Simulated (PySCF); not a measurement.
The aim was a calculation of C₄H₉KO, triplet, at the geometry of the source list (a higher spin typed on purpose: for a closed-shell molecule this is an excited state) with CASSCF(8,6)/STO-3G in PySCF.

The PySCF input:
```python
from pyscf import gto, scf, mcscf
import numpy

mol = gto.Mole()
mol.atom = '''
    K     2.02130000    2.20420000    1.33770000
    O     0.28130000    0.96990000    1.26510000
    C    -0.02280000    0.13640000    0.24440000
    C     1.08300000   -0.91700000   -0.00640000
    C    -1.32750000   -0.63270000    0.58620000
    C    -0.25870000    0.89490000   -1.08430000
    H     0.78620000   -1.62090000   -0.77990000
    H     1.27450000   -1.46270000    0.91460000
    H     2.00600000   -0.41750000   -0.32010000
    H    -1.17690000   -1.18600000    1.50630000
    H    -1.60720000   -1.31580000   -0.21040000
    H    -2.12360000    0.08720000    0.74960000
    H     0.66570000    1.39570000   -1.39290000
    H    -1.02920000    1.64670000   -0.93540000
    H    -0.57220000    0.21770000   -1.87450000
'''
mol.basis = 'sto-3g'
mol.spin = 2
mol.verbose = 4
mol.build()

mf = scf.ROHF(mol)
mf.kernel()
mc = mcscf.CASSCF(mf, 6, 8)
mc.fix_spin_(ss=2.0)
mc.max_cycle_macro = 1
mc.kernel()
occ = numpy.linalg.eigvalsh(mc.fcisolver.make_rdm1(mc.ci, mc.ncas, mc.nelecas))[::-1]
ss = mc.fcisolver.spin_square(mc.ci, mc.ncas, mc.nelecas)[0]
print('natural occupations', occ.round(4), ' <S^2>', round(ss, 4))
```

The log (banner, timings and long lists left out):

```
CAS (5e+3e, 6o), ncore = 26, nvir = 15
max_cycle_macro = 1
max_cycle_micro = 4
conv_tol = 1e-07
conv_tol_grad = None
orbital rotation max_stepsize = 0.02
orbital rotation threshold for CI restart = 0.01
augmented hessian ah_max_cycle = 30
augmented hessian ah_conv_tol = 1e-12
augmented hessian ah_linear dependence = 1e-14
augmented hessian ah_level shift = 1e-08
augmented hessian ah_start_tol = 2.5
augmented hessian ah_start_cycle = 3
augmented hessian ah_grad_trust_region = 3
kf_trust_region = 3
kf_interval = 4
ci_response_space = 4
ci_grad_trust_region = 3
with_dep4 0
natorb = False
canonicalization = True
sorting_mo_energy = False
ao2mo_level = 2
internal_rotation = False
******** <class 'pyscf.fci.addons.SpinPenaltyFCISolver'> ********
max. cycles = 50
conv_tol = 1e-08
davidson only = True
linear dependence = 1e-12
level shift = 0.001
max iter space = 12
nroots = 1
pspace_size = 400
spin = None
CASCI E = -821.739918433747  S^2 = 2.0000000
Set conv_tol_grad to 0.000316228
macro iter   1 ( 12 JK    3 micro), CASSCF E = -821.739984765806  dE = -6.63320587e-05  S^2 = 2.0000000
               |grad[o]|=0.00016  |grad[c]|=0.00377  |ddm|=0.00484  |maxRot[o]|=0.0886
1-step CASSCF not converged,   1 macro ( 12 JK   3 micro) steps
CASSCF canonicalization
Density matrix diagonal elements [1.99999382e+00 1.99987722e+00 1.99998103e+00 1.00001272e+00
 9.99992001e-01 1.43214231e-04]
CASSCF energy = -821.739984765806
CASCI E = -821.739984765806  E(CI) = -11.1198168570479  S^2 = 2.0000000
natural occupations [2.0000e+00 2.0000e+00 1.9999e+00 1.0000e+00 1.0000e+00 1.0000e-04]  <S^2> 2.0
```

Task: Find the mistake and give the fix.

Result: max_cycle_macro is too small. The run doesn't converge: `1-step CASSCF not converged,   1 macro ( 12 JK   3 micro) steps`. Mend: leave the default.
```diff
 mc.fix_spin_(ss=2.0)
-mc.max_cycle_macro = 1
 mc.kernel()
```
The mended run converges to -821.75593 Eh.
